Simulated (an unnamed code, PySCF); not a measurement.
C4H9Se, doublet, at a GFN2-xTB geometry. Base run: CASSCF(3,3)/STO-3G (PySCF).

PySCF was given this input:
```python
from pyscf import gto, scf, mcscf
import numpy

mol = gto.Mole()
mol.atom = '''
    C     2.25254930    0.53239906    1.30570145
    C     0.93331590    0.76216988    0.66074264
    Se    0.20902999   -0.50297320   -0.48585826
    C    -1.57313250    0.33449065   -0.68959236
    C    -2.34998014    0.33232468    0.61118308
    H     2.27903577    1.03000725    2.27670318
    H     2.42751466   -0.53250373    1.45165369
    H     3.08117999    0.93691263    0.71480817
    H     0.64321909    1.78482663    0.45624919
    H    -2.08418637   -0.23694479   -1.46553738
    H    -1.39883596    1.35007917   -1.05008460
    H    -1.78606347    0.84620273    1.38734837
    H    -3.30356469    0.84032122    0.47724480
    H    -2.54183408   -0.68611800    0.94258677
'''
mol.basis = 'sto-3g'
mol.spin = 1
mol.verbose = 3
mol.build()

mf = scf.ROHF(mol)
mf.kernel()
mc = mcscf.CASSCF(mf, 3, 3)
mc.fix_spin_(ss=0.75)
mc.kernel()
occ = numpy.linalg.eigvalsh(mc.fcisolver.make_rdm1(mc.ci, mc.ncas, mc.nelecas))[::-1]
ss = mc.fcisolver.spin_square(mc.ci, mc.ncas, mc.nelecas)[0]
print('natural occupations', occ.round(4), ' <S^2>', round(ss, 4))
```

Programs used: unnamed code, PySCF; a row that names a program was run with it.

Each row names what was changed in the base input (with any setting that the change needs).

| change | ΔE vs base (kcal/mol) | natural occupations | <S^2> of the state |
|---|---|---|---|
| base | 0.000 | 1.97 1.00 0.03 | 0.75 |
| fix_spin_ = off | 0.000 | 1.97 1.00 0.03 | 0.75 |
| active space = 7 electrons, 6 orbitals | (withheld) | (withheld) | 0.75 |
| orbitals = fixed (CASCI); correction = SC-NEVPT2 | (withheld) | 2.00 1.00 0.00 | 0.75 |
| active space = 5 electrons, 7 orbitals | (withheld) | (withheld) | 0.75 |
| correction = SC-NEVPT2 | -129.9 | 1.97 1.00 0.03 | 0.75 |
| code = unnamed | -1.21 | - | - |
| orbitals = fixed (CASCI) | 9.60 | 2.00 1.00 0.00 | 0.75 |
| conv_tol = 1e-5 | 0.000 | 1.97 1.00 0.03 | 0.75 |
| solver = newton | 0.000 | 1.97 1.00 0.03 | 0.75 |
| active space = 5 electrons, 5 orbitals | -11.78 | 1.97 1.96 1.00 0.04 0.03 | 0.75 |

Question: Some entries are withheld; supply them.

Answer: 
- active space = 7 electrons, 6 orbitals, ΔE vs base (kcal/mol): -15.32
- active space = 7 electrons, 6 orbitals, natural occupations: 1.99 1.97 1.96 1.01 0.04 0.03
- orbitals = fixed (CASCI); correction = SC-NEVPT2, ΔE vs base (kcal/mol): -126.8
- active space = 5 electrons, 7 orbitals, ΔE vs base (kcal/mol): -12.54
- active space = 5 electrons, 7 orbitals, natural occupations: 1.97 1.96 1.00 0.04 0.03 0.00 0.00

Active orbitals are taken around the Fermi level unless the row says otherwise; CASSCF can end in different local minima, and two programs can end on different orbitals. State-averaged rows give the lowest state.

Open shells are given as the SCF converged; they aren't shown to be the lowest states, and a large step between rows can be another state.
